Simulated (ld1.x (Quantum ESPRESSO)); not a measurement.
**nobelium: TM pseudisation with LDA (PZ), fully relativistic reference atom.**

The input file (ld1.x (Quantum ESPRESSO) 7.5):

```
&input
   title='No', zed=102., rel=2, dft='PZ', iswitch=3,
   config='[Rn] 5f13 6d1 7s1 7p0', rel_dist='average',
   nld=5, rlderiv=3.50, eminld=-8.0, emaxld=5.0, deld=0.04
 /
 &inputp
   pseudotype=2, tm=.true., lloc=1,
   nlcc=.false.,
   file_pseudopw='No.UPF', file_wfcaegen='ae.wfc', file_wfcncgen='nc.wfc', file_beta='beta', file_chi='chi'
 /
3
6S  1  0   2.00   0.00  1.55  1.55  0.0
6D  3  2   1.00   0.00  3.20  3.20  0.0
6P  2  1   6.00   0.00  2.10  2.10  0.0
 &test
   configts(1)='6s2 6p6 6d1 7s1 7p0'
 /
```

Command:

```bash
ld1.x < No.in > No.out
```

Output (shortened: banner, matrices, multipoles, cross overlaps and the repeated all-electron block are left out):

```
Program LD1 v.7.5
     --------------------------- All-electron run ----------------------------

     No
     dirac relativistic calculation

     atomic number is102.00
     dft =PZ   lsd =0 sic =0 latt =0  beta=0.20 tr2=1.0E-14
     Exchange-correlation= PZ
                           (   1   1   0   0   0   0   0)
     mesh =1299 r(mesh) =  99.48702 a.u. xmin = -7.00 dx = 0.01250
     1 Ry =  13.60569312 eV, c = 137.03599908

     n l j   nl                  e(Ry)          e(Ha)          e(eV)
     Spin orbit split results
     1 0 0.5 1S 1( 2.00)    -11017.7237     -5508.8619   -149903.7679
     2 0 0.5 2S 1( 2.00)     -2143.9497     -1071.9749    -29169.9219
     2 1 0.5 2P 1( 2.00)     -2072.8680     -1036.4340    -28202.8054
     2 1 1.5 2P 1( 4.00)     -1595.6459      -797.8229    -21709.8680
     3 0 0.5 3S 1( 2.00)      -558.6358      -279.3179     -7600.6268
     3 1 0.5 3P 1( 2.00)      -526.5771      -263.2885     -7164.4461
     3 1 1.5 3P 1( 4.00)      -413.6613      -206.8307     -5628.1491
     4 0 0.5 4S 1( 2.00)      -150.8865       -75.4433     -2052.9157
     4 1 0.5 4P 1( 2.00)      -136.0807       -68.0403     -1851.4721
     4 1 1.5 4P 1( 4.00)      -105.1344       -52.5672     -1430.4266
     3 2 1.5 3D 1( 4.00)      -365.5048      -182.7524     -4972.9467
     3 2 2.5 3D 1( 6.00)      -344.2003      -172.1001     -4683.0834
     5 0 0.5 5S 1( 2.00)       -35.6133       -17.8067      -484.5437
     5 1 0.5 5P 1( 2.00)       -29.4439       -14.7220      -400.6051
     5 1 1.5 5P 1( 4.00)       -21.2331       -10.6165      -288.8909
     4 2 1.5 4D 1( 4.00)       -82.4388       -41.2194     -1121.6371
     4 2 2.5 4D 1( 6.00)       -77.0255       -38.5127     -1047.9850
     6 0 0.5 6S 1( 2.00)        -5.5369        -2.7685       -75.3339
     5 2 1.5 5D 1( 4.00)       -12.3835        -6.1917      -168.4861
     5 2 2.5 5D 1( 6.00)       -11.1800        -5.5900      -152.1114
     4 3 2.5 4F 1( 6.00)       -47.0879       -23.5440      -640.6635
     4 3 3.5 4F 1( 8.00)       -45.5658       -22.7829      -619.9544
     6 1 0.5 6P 1( 2.00)        -3.6725        -1.8362       -49.9665
     6 1 1.5 6P 1( 4.00)        -2.3907        -1.1953       -32.5266
     5 3 2.5 5F 1( 5.57)        -1.4065        -0.7033       -19.1368
     5 3 3.5 5F 1( 7.43)        -1.2262        -0.6131       -16.6839
     6 2 1.5 6D 1( 0.40)        -0.6079        -0.3039        -8.2706
     6 2 2.5 6D 1( 0.60)        -0.5475        -0.2738        -7.4492
     7 0 0.5 7S 1( 1.00)        -0.8174        -0.4087       -11.1211
     7 1 0.5 7P 1( 0.00)        -0.5118        -0.2559        -6.9636
     7 1 1.5 7P 1( 0.00)        -0.4030        -0.2015        -5.4826
     Averaged results
     1 0     1S 1( 2.00)    -11017.7237     -5508.8619   -149903.7679
     2 0     2S 1( 2.00)     -2143.9497     -1071.9749    -29169.9219
     2 1     2P 1( 6.00)     -1754.7199      -877.3599    -23874.1804
     3 0     3S 1( 2.00)      -558.6358      -279.3179     -7600.6268
     3 1     3P 1( 6.00)      -451.2999      -225.6500     -6140.2481
     4 0     4S 1( 2.00)      -150.8865       -75.4433     -2052.9157
     4 1     4P 1( 6.00)      -115.4498       -57.7249     -1570.7751
     3 2     3D 1(10.00)      -352.7221      -176.3611     -4799.0287
     5 0     5S 1( 2.00)       -35.6133       -17.8067      -484.5437
     5 1     5P 1( 6.00)       -23.9700       -11.9850      -326.1290
     4 2     4D 1(10.00)       -79.1908       -39.5954     -1077.4458
     6 0     6S 1( 2.00)        -5.5369        -2.7685       -75.3339
     5 2     5D 1(10.00)       -11.6614        -5.8307      -158.6613
     4 3     4F 1(14.00)       -46.2181       -23.1091      -628.8298
     6 1     6P 1( 6.00)        -2.8179        -1.4090       -38.3399
     5 3     5F 1(13.00)        -1.3035        -0.6518       -17.7351
     6 2     6D 1( 1.00)        -0.5717        -0.2858        -7.7777
     7 0     7S 1( 1.00)        -0.8174        -0.4087       -11.1211
     7 1     7P 1( 0.00)        -0.4392        -0.2196        -5.9763

     final scf error:  7.9E-15 reached in  31 iterations

     Etot =  -73587.178803 Ry,  -36793.589401 Ha,-1001204.572576 eV

     Ekin =   96982.143461 Ry,   48491.071730 Ha, 1319509.282340 eV
     Encl = -196381.498268 Ry,  -98190.749134 Ha,-2671906.400473 eV
     Eh   =   26943.399632 Ry,   13471.699816 Ha,  366583.627082 eV
     Exc  =   -1131.223627 Ry,    -565.611814 Ha,  -15391.081526 eV

     normalization and overlap integrals

     s(1S/1S) =  1.000000  <r> =   0.0116  <r2> =    0.0002  r(max) =   0.0066
     s(2S/2S) =  1.000000  <r> =   0.0477  <r2> =    0.0028  r(max) =   0.0408
     s(2P/2P) =  1.000000  <r> =   0.0380  <r2> =    0.0019  r(max) =   0.0291
     s(2P/2P) =  1.000000  <r> =   0.0497  <r2> =    0.0030  r(max) =   0.0388
     s(3S/3S) =  1.000000  <r> =   0.1252  <r2> =    0.0181  r(max) =   0.1165
     s(3P/3P) =  1.000000  <r> =   0.1169  <r2> =    0.0161  r(max) =   0.1081
     s(3P/3P) =  1.000000  <r> =   0.1378  <r2> =    0.0221  r(max) =   0.1271
     s(4S/4S) =  1.000000  <r> =   0.2697  <r2> =    0.0823  r(max) =   0.2592
     s(4P/4P) =  1.000000  <r> =   0.2666  <r2> =    0.0811  r(max) =   0.2528
     s(4P/4P) =  1.000000  <r> =   0.3063  <r2> =    0.1066  r(max) =   0.2938
     s(3D/3D) =  1.000000  <r> =   0.1180  <r2> =    0.0164  r(max) =   0.0978
     s(3D/3D) =  1.000000  <r> =   0.1240  <r2> =    0.0179  r(max) =   0.1028
     s(5S/5S) =  1.000000  <r> =   0.5449  <r2> =    0.3323  r(max) =   0.5221
     s(5P/5P) =  1.000000  <r> =   0.5603  <r2> =    0.3530  r(max) =   0.5353
     s(5P/5P) =  1.000000  <r> =   0.6433  <r2> =    0.4649  r(max) =   0.6065
     s(4D/4D) =  1.000000  <r> =   0.2993  <r2> =    0.1032  r(max) =   0.2794
     s(4D/4D) =  1.000000  <r> =   0.3105  <r2> =    0.1108  r(max) =   0.2901
     s(6S/6S) =  1.000000  <r> =   1.1958  <r2> =    1.5996  r(max) =   1.0915
     s(5D/5D) =  1.000000  <r> =   0.6994  <r2> =    0.5558  r(max) =   0.6457
     s(5D/5D) =  1.000000  <r> =   0.7274  <r2> =    0.6013  r(max) =   0.6620
     s(4F/4F) =  1.000000  <r> =   0.2922  <r2> =    0.0991  r(max) =   0.2405
     s(4F/4F) =  1.000000  <r> =   0.2975  <r2> =    0.1025  r(max) =   0.2435
     s(6P/6P) =  1.000000  <r> =   1.3277  <r2> =    1.9860  r(max) =   1.1765
     s(6P/6P) =  1.000000  <r> =   1.6119  <r2> =    2.9369  r(max) =   1.4015
     s(5F/5F) =  1.000000  <r> =   1.0037  <r2> =    1.2294  r(max) =   0.7788
     s(5F/5F) =  1.000000  <r> =   1.0401  <r2> =    1.3292  r(max) =   0.7886
     s(6D/6D) =  1.000000  <r> =   2.6150  <r2> =    8.1007  r(max) =   1.9888
     s(6D/6D) =  1.000000  <r> =   2.8113  <r2> =    9.3603  r(max) =   2.1171
     s(7S/7S) =  1.000000  <r> =   3.2410  <r2> =   11.7898  r(max) =   2.8222
     s(7P/7P) =  1.000000  <r> =   4.0091  <r2> =   18.1126  r(max) =   3.4471
     s(7P/7P) =  1.000000  <r> =   4.7387  <r2> =   25.2231  r(max) =   4.1580

     ------------------------ End of All-electron run ------------------------

     --------------------- Generating NC pseudopotential ---------------------

      Generating local pot.: lloc=1, j= 0.50, matching radius rcloc =   2.1000

      Generating local pot.: lloc=1, j= 1.50, matching radius rcloc =   2.1000

     Fully relativistic calculation: |psi|^2

     Wfc 6S LC norm =  0.99955125 SC norm =  0.00044875 missing  0.00000000

     Wfc 6D LC norm =  0.99991424 SC norm =  0.00008573 missing  0.00000003

     Wfc 6D LC norm =  0.99992743 SC norm =  0.00007026 missing  0.00000230

      Wfc   6S  rcut= 1.568  Using Troullier-Martins method

      Wfc   6D  rcut= 3.238  Using Troullier-Martins method

      Wfc   6D  rcut= 3.238  Using Troullier-Martins method

     ------------------- End of pseudopotential generation -------------------

     Computing logarithmic derivative in   3.51239

       Warning: n=1, l=0 expected 0 nodes, found 1
       Setting wfc to zero for this iteration
       (This warning will only be printed once per wavefunction)

       Warning: n=3, l=1 expected 1 nodes, found 0
       Setting wfc to zero for this iteration
       (This warning will only be printed once per wavefunction)

     Computing logarithmic derivative in   3.51239
     Computing the partial wave expansion
     R is outside the sphere for l=    0 j= 0.50
       no projector for channel:   1
       no projector for channel:   1
     R is outside the sphere for l=    2 j= 1.50
     R is outside the sphere for l=    2 j= 2.50

     ---------------------- Testing the pseudopotential ----------------------

     No
     dirac relativistic calculation

     atomic number is102.00   valence charge is 11.00
     dft =PZ   lsd =0 sic =0 latt =0  beta=0.20 tr2=1.0E-14
     mesh =1299 r(mesh) =  99.48702 xmin = -7.00 dx = 0.01250

     n l  j  nl             e AE (Ry)       e PS (Ry)    De AE-PS (Ry)
     1 0 0.5 6S   1( 2.00)       -5.53694       -5.53695        0.00001
     2 1 0.5 6P   1( 2.00)       -3.67247       -2.73886       -0.93361  !
     2 1 1.5 6P   1( 4.00)       -2.39066       -2.73886        0.34820  !
     3 2 1.5 6D   1( 0.40)       -0.60788       -0.60788       -0.00000
     3 2 2.5 6D   1( 0.60)       -0.54750       -0.54750        0.00000
     2 0 0.5 7S   1( 1.00)       -0.81739       -0.96828        0.15090  !
     3 1 0.5 7P   1( 0.00)       -0.51182       -0.51182        0.00000
     3 1 1.5 7P   1( 0.00)       -0.40297       -0.40297        0.00000

     eps = 5.8E-15  iter = 19

     Etot =  -73587.178803 Ry,  -36793.589401 Ha,-1001204.572576 eV
     Etotps =   -81.104311 Ry,     -40.552155 Ha,   -1103.480366 eV

     Ekin =      21.917778 Ry,      10.958889 Ha,     298.206556 eV
     Encl =    -146.412118 Ry,     -73.206059 Ha,   -1992.038349 eV
     Ehrt =      54.913655 Ry,      27.456828 Ha,     747.138340 eV
     Ecxc =      -9.246611 Ry,      -4.623305 Ha,    -125.806546 eV
     Epseu=      -2.277015 Ry,      -1.138507 Ha,     -30.980367 eV

     ---------------------- End of pseudopotential test ----------------------
```

Generation and configuration tests took about 3.2 s on one core of a shared server CPU.

Transferability test of the new file with ld1.x, input:

```
&input
   title='No', zed=102., rel=2, dft='PZ', iswitch=2,
   config='[Rn] 5f13 6d1 7s1 7p0', rel_dist='average'
 /
 &test
   file_pseudo='No.UPF', nconf=8,
   configts(1)='6s2 6p6 6d1 7s1 7p0',
   configts(2)='6s2 6p6 6d1 7s2 7p0',
   configts(3)='6s2 6p6 6d1 7s0 7p0',
   configts(4)='6s2 6p6 6d0 7s0 7p0',
   configts(5)='6s2 6p6 6d1 7s0 7p2',
   configts(6)='6s2 6p6 6d1.5 7s1.5 7p0',
   configts(7)='6s2 6p6 6d0 7s2 7p0',
   configts(8)='6s2 6p6 6d2 7s1 7p0'
 /
```

```bash
ld1.x < No.test.in > No.test.out
```

Pseudopotential blocks of its output, shortened (energy terms left out; the distinct warnings before each block abridged to one line each):

```
     Warning: n=1, l=0 expected 0 nodes, found 1
     Warning: n=3, l=1 expected 1 nodes, found 0
     ---------------------- Testing the pseudopotential ----------------------

     n l  j  nl             e AE (Ry)       e PS (Ry)    De AE-PS (Ry)
     1 0 0.5 6S   1( 2.00)       -5.53694       -5.53695        0.00001
     2 1 0.5 6P   1( 2.00)       -3.67247       -2.73886       -0.93361  !
     2 1 1.5 6P   1( 4.00)       -2.39066       -2.73886        0.34820  !
     3 2 1.5 6D   1( 0.40)       -0.60788       -0.60788       -0.00000
     3 2 2.5 6D   1( 0.60)       -0.54750       -0.54750        0.00000
     2 0 0.5 7S   1( 1.00)       -0.81739       -0.96828        0.15090  !
     3 1 0.5 7P   1( 0.00)       -0.51182       -0.51182        0.00000
     3 1 1.5 7P   1( 0.00)       -0.40297       -0.40297        0.00000

     eps = 5.8E-15  iter = 19

     Etot =  -73587.178803 Ry,  -36793.589401 Ha,-1001204.572576 eV
     Etotps =   -81.104311 Ry,     -40.552155 Ha,   -1103.480366 eV

     ---------------------- End of pseudopotential test ----------------------

          ---------------------- Testing the pseudopotential ----------------------

     n l  j  nl             e AE (Ry)       e PS (Ry)    De AE-PS (Ry)
     1 0 0.5 6S   1( 2.00)       -5.02907       -4.95202       -0.07705  !
     2 1 0.5 6P   1( 2.00)       -3.16479       -2.16864       -0.99615  !
     2 1 1.5 6P   1( 4.00)       -1.88521       -2.16864        0.28343  !
     3 2 1.5 6D   1( 0.40)       -0.14780       -0.12125       -0.02655  !
     3 2 2.5 6D   1( 0.60)       -0.10067       -0.07916       -0.02151  !
     2 0 0.5 7S   1( 2.00)       -0.38755       -0.48355        0.09600  !
     3 1 0.5 7P   1( 0.00)       -0.13618       -0.13618        0.00000
     3 1 1.5 7P   1( 0.00)       -0.07340       -0.07340        0.00000

     eps = 3.5E-15  iter = 19

     Etot =  -73587.775696 Ry,  -36793.887848 Ha,-1001212.693719 eV
     Etotps =   -81.821270 Ry,     -40.910635 Ha,   -1113.235084 eV
     dEtot_ae =      -0.596893 Ry
     dEtot_ps =      -0.716959 Ry,   Delta E=       0.120066 Ry

     ---------------------- End of pseudopotential test ----------------------

          Warning: n=2, l=0 expected 1 nodes, found 2
     ---------------------- Testing the pseudopotential ----------------------

     n l  j  nl             e AE (Ry)       e PS (Ry)    De AE-PS (Ry)
     1 0 0.5 6S   1( 2.00)       -6.13125       -6.26024        0.12899  !
     2 1 0.5 6P   1( 2.00)       -4.26568       -3.43426       -0.83142  !
     2 1 1.5 6P   1( 4.00)       -2.97798       -3.43426        0.45627  !
     3 2 1.5 6D   1( 0.40)       -1.13803       -1.19530        0.05727  !
     3 2 2.5 6D   1( 0.60)       -1.06498       -1.11754        0.05256  !
     2 0 0.5 7S   1( 0.00)       -1.29277       -1.53945        0.24668  !
     3 1 0.5 7P   1( 0.00)       -0.93294       -0.27988       -0.65306  !
     3 1 1.5 7P   1( 0.00)       -0.77794       -0.23338       -0.54456  !

     eps = 7.5E-15  iter = 10

     Etot =  -73586.125801 Ry,  -36793.062901 Ha,-1001190.245762 eV
     Etotps =   -79.856627 Ry,     -39.928314 Ha,   -1086.504762 eV
     dEtot_ae =       1.053001 Ry
     dEtot_ps =       1.247684 Ry,   Delta E=      -0.194683 Ry

     ---------------------- End of pseudopotential test ----------------------

          ---------------------- Testing the pseudopotential ----------------------

     n l  j  nl             e AE (Ry)       e PS (Ry)    De AE-PS (Ry)
     1 0 0.5 6S   1( 2.00)       -6.92747       -7.09932        0.17185  !
     2 1 0.5 6P   1( 2.00)       -5.05575       -4.24433       -0.81142  !
     2 1 1.5 6P   1( 4.00)       -3.74711       -4.24433        0.49722  !
     3 2 1.5 6D   1( 0.00)       -1.81141       -1.88303        0.07163  !
     3 2 2.5 6D   1( 0.00)       -1.72054       -1.78592        0.06538  !
     2 0 0.5 7S   1( 0.00)       -1.86170       -2.19083        0.32912  !
     3 1 0.5 7P   1( 0.00)       -1.43357       -1.33999       -0.09358  !
     3 1 1.5 7P   1( 0.00)       -1.21826       -0.36548       -0.85279  !

     eps = 2.9E-16  iter = 12

     Etot =  -73584.706626 Ry,  -36792.353313 Ha,-1001170.936896 eV
     Etotps =   -78.375685 Ry,     -39.187842 Ha,   -1066.355513 eV
     dEtot_ae =       2.472177 Ry
     dEtot_ps =       2.728626 Ry,   Delta E=      -0.256449 Ry

     ---------------------- End of pseudopotential test ----------------------

          BEWARE! Errors in PS-KS equations
     Warning: n=3, l=2 expected 0 nodes, found 1
     ---------------------- Testing the pseudopotential ----------------------

     n l  j  nl             e AE (Ry)       e PS (Ry)    De AE-PS (Ry)
     1 0 0.5 6S   1( 2.00)       -5.27483       -7.09932        1.82450  !
     2 1 0.5 6P   1( 2.00)       -3.40979       -4.24433        0.83454  !
     2 1 1.5 6P   1( 4.00)       -2.12504       -4.24433        2.11929  !
     3 2 1.5 6D   1( 0.40)       -0.33253       -0.56047        0.22794  !
     3 2 2.5 6D   1( 0.60)       -0.27272       -0.46090        0.18818  !
     2 0 0.5 7S   1( 0.00)       -0.53807       -0.56783        0.02976  !
     3 1 0.5 7P   1( 0.67)       -0.25120       -0.05291       -0.19829  !
     3 1 1.5 7P   1( 1.33)       -0.16541       -0.04962       -0.11579  !

     eps = 8.3E-15  iter = 46

     Etot =  -73587.138872 Ry,  -36793.569436 Ha,-1001204.029287 eV
     Etotps =   -78.977853 Ry,     -39.488926 Ha,   -1074.548430 eV
     dEtot_ae =       0.039931 Ry
     dEtot_ps =       2.126458 Ry,   Delta E=      -2.086527 Ry

     ---------------------- End of pseudopotential test ----------------------

          ---------------------- Testing the pseudopotential ----------------------

     n l  j  nl             e AE (Ry)       e PS (Ry)    De AE-PS (Ry)
     1 0 0.5 6S   1( 2.00)       -5.01015       -4.97256       -0.03759  !
     2 1 0.5 6P   1( 2.00)       -3.14651       -2.18448       -0.96203  !
     2 1 1.5 6P   1( 4.00)       -1.86912       -2.18448        0.31536  !
     3 2 1.5 6D   1( 0.60)       -0.14148       -0.13039       -0.01109  !
     3 2 2.5 6D   1( 0.90)       -0.09615       -0.08782       -0.00833  !
     2 0 0.5 7S   1( 1.50)       -0.38486       -0.49477        0.10990  !
     3 1 0.5 7P   1( 0.00)       -0.13716       -0.13716        0.00000
     3 1 1.5 7P   1( 0.00)       -0.07658       -0.07658        0.00000

     eps = 3.8E-15  iter = 18

     Etot =  -73587.641023 Ry,  -36793.820512 Ha,-1001210.861407 eV
     Etotps =   -81.626903 Ry,     -40.813451 Ha,   -1110.590587 eV
     dEtot_ae =      -0.462221 Ry
     dEtot_ps =      -0.522592 Ry,   Delta E=       0.060371 Ry

     ---------------------- End of pseudopotential test ----------------------

          ---------------------- Testing the pseudopotential ----------------------

     n l  j  nl             e AE (Ry)       e PS (Ry)    De AE-PS (Ry)
     1 0 0.5 6S   1( 2.00)       -5.63027       -5.53300       -0.09727  !
     2 1 0.5 6P   1( 2.00)       -3.76352       -2.74484       -1.01868  !
     2 1 1.5 6P   1( 4.00)       -2.47429       -2.74484        0.27054  !
     3 2 1.5 6D   1( 0.00)       -0.66294       -0.61880       -0.04413  !
     3 2 2.5 6D   1( 0.00)       -0.59791       -0.55769       -0.04022  !
     2 0 0.5 7S   1( 2.00)       -0.85480       -0.97103        0.11623  !
     3 1 0.5 7P   1( 0.00)       -0.53785       -0.53785        0.00000
     3 1 1.5 7P   1( 0.00)       -0.42106       -0.42106        0.00000

     eps = 6.9E-16  iter = 13

     Etot =  -73587.417398 Ry,  -36793.708699 Ha,-1001207.818829 eV
     Etotps =   -81.497132 Ry,     -40.748566 Ha,   -1108.824967 eV
     dEtot_ae =      -0.238595 Ry
     dEtot_ps =      -0.392821 Ry,   Delta E=       0.154226 Ry

     ---------------------- End of pseudopotential test ----------------------

          ---------------------- Testing the pseudopotential ----------------------

     n l  j  nl             e AE (Ry)       e PS (Ry)    De AE-PS (Ry)
     1 0 0.5 6S   1( 2.00)       -4.99526       -4.99315       -0.00211
     2 1 0.5 6P   1( 2.00)       -3.13218       -2.20014       -0.93204  !
     2 1 1.5 6P   1( 4.00)       -1.85678       -2.20014        0.34337  !
     3 2 1.5 6D   1( 0.80)       -0.13774       -0.13899        0.00125
     3 2 2.5 6D   1( 1.20)       -0.09396       -0.09588        0.00192
     2 0 0.5 7S   1( 1.00)       -0.38406       -0.50552        0.12146  !
     3 1 0.5 7P   1( 0.00)       -0.13940       -0.13940        0.00000
     3 1 1.5 7P   1( 0.00)       -0.08057       -0.08057        0.00000

     eps = 3.9E-15  iter = 29

     Etot =  -73587.505214 Ry,  -36793.752607 Ha,-1001209.013626 eV
     Etotps =   -81.431327 Ry,     -40.715663 Ha,   -1107.929645 eV
     dEtot_ae =      -0.326411 Ry
     dEtot_ps =      -0.327016 Ry,   Delta E=       0.000605 Ry

     ---------------------- End of pseudopotential test ----------------------
```
